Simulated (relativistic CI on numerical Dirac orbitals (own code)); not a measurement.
**Calculated levels, Fr XIX**

These numbers are calculated, not measured: Dirac-Coulomb-Breit CI, separate exchange-only KLI orbitals for each configuration, QED by a radiative potential, unscaled Slater integrals (own radial code, finite nucleus).

Configuration list (outside the closed core [Kr] 4d10 4f14): 5s2 5p6 5d, 5s2 5p6 5f, 5s2 5p5 5d2, 5s2 5p6 6s, 5s2 5p6 5g, 5s 5p6 5d2, 5s2 5p6 6p, 5s2 5p5 5d 5f, 5s2 5p6 6d, 5s2 5p5 5d 5g, 5s 5p6 5d 5f, 5s2 5p5 5d 6s, 5s2 5p6 7s, 5p6 5d3, 5p5 5d4. Double excitations out of closed p, d and f shells are left out; levels of such configurations are missing from the list, as are those of other unlisted configurations, and high levels can miss mixing partners. These lack a partner that the ground configuration has and come out too high: 5s2 5p5 5d 5f, 5s2 5p5 5d 5g, 5s2 5p5 5d 6s.

The lowest level is 5s2 5p6 5d 2D_3/2, with 100 % of that term; Hund's rules for 5s2 5p6 5d give 2D with J = 3/2, in agreement.

| No. | Configuration | Term | J | E (cm⁻¹) | % | Next component (%) | Lifetime (s) |
| --- | --- | --- | --- | --- | --- | --- | --- |
| 1 | 5s2 5p6 5d | 2D | 3/2 | 0 | 100 |  |  |
| 2 | 5s2 5p6 5d | 2D | 5/2 | 56202 | 100 |  | 5.24e-04 |
| 3 | 5p5 5d2(3F) | 4D° | 1/2 | 652310 | 89 | 9 2P° | 1.91e-09 |
| 4 | 5p5 5d2(3F) | 4D° | 3/2 | 653380 | 52 | 21 4F° | 3.34e-09 |
| 5 | 5p5 5d2(3F) | 4F° | 5/2 | 667421 | 39 | 19 2D° | 1.37e-09 |
| 6 | 5p5 5d2(3F) | 4G° | 7/2 | 676647 | 36 | 29 2G° | 6.48e-09 |
| 7 | 5p5 5d2(3F) | 4D° | 5/2 | 699931 | 45 | 26 4P° | 2.26e-08 |
| 8 | 5p5 5d2(3P) | 4P° | 3/2 | 703637 | 34 | 20 2P° | 9.46e-10 |
| 9 | 5p5 5d2(3P) | 4D° | 7/2 | 712987 | 49 | 32 4F° | 1.46e-09 |
| 10 | 5p5 5d2(3F) | 4G° | 9/2 | 713034 | 71 | 14 4F° | 9.11e-04 |
| 11 | 5p5 5d2(1D) | 2D° | 3/2 | 723155 | 39 | 35 4D° | 2.63e-10 |
| 12 | 5p5 5d2(3P) | 4P° | 5/2 | 724377 | 40 | 36 2F° | 1.58e-09 |
| 13 | 5p5 5d2(3F) | 4G° | 11/2 | 728063 | 55 | 45 2H° | 1.91e-02 |
| 14 | 5p5 5d2(3F) | 2G° | 7/2 | 735565 | 46 | 30 2F° | 1.31e-08 |
| 15 | 5p5 5d2(3P) | 4P° | 1/2 | 743213 | 35 | 27 2P° | 6.80e-09 |
| 16 | 5p5 5d2(1D) | 2F° | 7/2 | 752283 | 39 | 31 4D° | 4.33e-09 |
| 17 | 5s2 5p6 6s | 2S | 1/2 | 752437 | 100 |  | 7.34e-08 |
| 18 | 5p5 5d2(1D) | 2D° | 5/2 | 755108 | 41 | 37 4D° | 2.42e-10 |
| 19 | 5p5 5d2(3P) | 2D° | 3/2 | 760936 | 33 | 26 4S° | 2.55e-09 |
| 20 | 5p5 5d2(1G) | 2G° | 9/2 | 762586 | 50 | 35 4F° | 9.91e-04 |
| 21 | 5p5 5d2(1G) | 2H° | 11/2 | 773604 | 55 | 45 4G° | 3.79e-04 |
| 22 | 5p5 5d2(1D) | 2D° | 5/2 | 781662 | 40 | 29 2F° | 1.09e-10 |
| 23 | 5p5 5d2(1G) | 2F° | 5/2 | 784142 | 41 | 25 5s2 5p6 5f 2F° | 1.77e-11 |
| 24 | 5p5 5d2(1D) | 2F° | 7/2 | 785176 | 43 | 34 4D° | 1.23e-10 |
| 25 | 5p5 5d2(1G) | 2G° | 9/2 | 795294 | 54 | 27 4F° | 1.91e-04 |
| 26 | 5p5 5d2(1D) | 2P° | 1/2 | 804452 | 62 | 20 2S° | 8.93e-11 |
| 27 | 5p5 5d2(3P) | 2D° | 3/2 | 810775 | 36 | 33 4F° | 3.58e-12 |
| 28 | 5p5 5d2(3F) | 2F° | 7/2 | 833904 | 38 | 24 4D° | 7.97e-11 |
| 29 | 5p5 5d2(1S) | 2P° | 3/2 | 849904 | 64 | 21 2D° | 7.70e-10 |
| 30 | 5p5 5d2(3P) | 2P° | 1/2 | 850281 | 57 | 28 4D° | 2.60e-12 |
| 31 | 5p5 5d2(1S) | 2P° | 3/2 | 889100 | 41 | 22 4S° | 2.91e-12 |
| 32 | 5p5 5d2(3F) | 2D° | 5/2 | 893735 | 38 | 23 4D° | 2.05e-12 |
| 33 | 5s2 5p6 5f | 2F° | 7/2 | 916348 | 64 | 21 5s2 5p5 5d2 2G° | 2.36e-12 |
| 34 | 5s2 5p6 5f | 2F° | 5/2 | 919605 | 56 | 20 5s2 5p5 5d2 2F° | 1.60e-12 |
| 35 | 5s2 5p6 6p | 2P° | 1/2 | 939386 | 98 | 1 5s2 5p5 5d 6s 2P° | 3.19e-12 |
| 36 | 5p5 5d2(3F) | 2F° | 5/2 | 1038246 | 45 | 38 4G° | 1.10e-12 |
| 37 | 5p5 5d2(3F) | 4G° | 7/2 | 1058082 | 46 | 25 2G° | 9.56e-10 |
| 38 | 5s2 5p6 6p | 2P° | 3/2 | 1063287 | 99 | 1 5s2 5p5 5d 6s 2P° | 3.58e-12 |
| 39 | 5p5 5d2(3P) | 2D° | 5/2 | 1065229 | 31 | 23 2F° | 1.67e-11 |
| 40 | 5p5 5d2(3P) | 4D° | 3/2 | 1070204 | 39 | 30 2D° | 5.82e-11 |
| 41 | 5p5 5d2(3P) | 4P° | 1/2 | 1074069 | 41 | 30 4D° | 7.04e-10 |
| 42 | 5p5 5d2(1G) | 2H° | 9/2 | 1079994 | 41 | 38 2G° | 1.38e-06 |
| 43 | 5p5 5d2(3P) | 2P° | 1/2 | 1101660 | 57 | 28 4D° | 9.59e-13 |
| 44 | 5p5 5d2(3F) | 4D° | 7/2 | 1118491 | 42 | 32 2F° | 1.95e-11 |
| 45 | 5p5 5d2(3F) | 2D° | 3/2 | 1131305 | 49 | 14 4F° | 8.42e-13 |
| 46 | 5p5 5d2(3F) | 2G° | 9/2 | 1135998 | 43 | 27 2H° | 1.28e-06 |
| 47 | 5p5 5d2(1D) | 2D° | 3/2 | 1138034 | 50 | 35 2P° | 1.29e-12 |
| 48 | 5p5 5d2(1D) | 2F° | 5/2 | 1144830 | 38 | 35 2D° | 8.40e-10 |
| 49 | 5p5 5d2(3F) | 2D° | 5/2 | 1164901 | 60 | 15 4D° | 6.29e-13 |
| 50 | 5p5 5d2(1G) | 2F° | 7/2 | 1171252 | 66 | 24 2G° | 7.06e-13 |
| 51 | 5p5 5d2(3P) | 2P° | 3/2 | 1172332 | 62 | 14 4S° | 7.99e-13 |
| 52 | 5p5 5d2(1S) | 2P° | 1/2 | 1183875 | 87 | 9 4D° | 2.44e-11 |
| 53 | 5s2 5p6 6d | 2D | 3/2 | 1369341 | 100 |  | 6.56e-12 |
| 54 | 5s2 5p6 6d | 2D | 5/2 | 1392874 | 100 |  | 8.92e-12 |
| 55 | 5s2 5p5 5d 6s | 4P° | 1/2 | 1396747 | 88 | 10 2P° | 1.86e-11 |
| 56 | 5s2 5p5 5d 6s | 4P° | 3/2 | 1413784 | 70 | 19 4D° | 2.06e-11 |
| 57 | 5s2 5p5 5d 6s | 2P° | 1/2 | 1422949 | 72 | 23 4D° | 2.51e-12 |
| 58 | 5s2 5p5 5d 6s | 4F° | 7/2 | 1430679 | 52 | 39 2F° | 8.74e-10 |
| 59 | 5s2 5p5 5d 6s | 4F° | 5/2 | 1431108 | 38 | 31 4D° | 1.28e-11 |
| 60 | 5s2 5p5 5d 6s | 2F° | 5/2 | 1440182 | 49 | 19 2D° | 2.74e-12 |
| 61 | 5s2 5p5 5d 6s | 2D° | 3/2 | 1440963 | 45 | 20 4F° | 2.56e-12 |
| 62 | 5s 5d2(3F) | 4F | 3/2 | 1442368 | 58 | 29 5s2 5p5 5d 5f 4F | 2.37e-11 |
| 63 | 5s 5d2(3F) | 4F | 5/2 | 1461550 | 51 | 24 5s2 5p5 5d 5f 4F | 1.50e-11 |
| 64 | 5s2 5p5 5d 6s | 4F° | 9/2 | 1468491 | 100 |  | 8.40e-08 |
| 65 | 5s 5d2(3P) | 4P | 1/2 | 1480300 | 51 | 30 5s2 5p5 5d 5f 4P | 3.25e-11 |
| 66 | 5s2 5p5 5d 6s | 2D° | 5/2 | 1482224 | 52 | 39 4P° | 7.62e-12 |
| 67 | 5s2 5p5 5d 6s | 2F° | 7/2 | 1483526 | 81 | 19 4F° | 2.76e-12 |
| 68 | 5s2 5p5 5d 6s | 2D° | 3/2 | 1488381 | 49 | 39 2P° | 4.35e-12 |
| 69 | 5s2 5p5 5d 5f | 4G | 5/2 | 1491438 | 89 | 7 2F | 5.39e-11 |
| 70 | 5s 5d2(3F) | 4F | 7/2 | 1497995 | 54 | 26 5s2 5p5 5d 5f 4F | 1.28e-11 |

Energies count from the lowest computed level; ° marks odd parity; lifetimes are radiative, by E1, M1, E2, M2, E3 decay to levels of this space only. Percentages are summed over parent terms; the parents shown are those of the largest component, closed shells are left out there.

The mean weight of the leading LS term, summed over parents, in these 70 levels is 57 %, and that of the leading jj configuration (from the same eigenvectors) 87 %, so jj coupling describes them better and the LS labels are nominal.

At this charge energies of transitions that change n are usually good to better than 1 %, and those within a shell (Δn = 0) to a few per cent.

LS names give the leading component of a level, which can be under half, so a name can repeat, a term be missing and a line seem to break the LS rules.

Timing: the run behind this took 2.1 s of wall time on one thread of Arm Neoverse N1. The host was shared, so the time is rough.
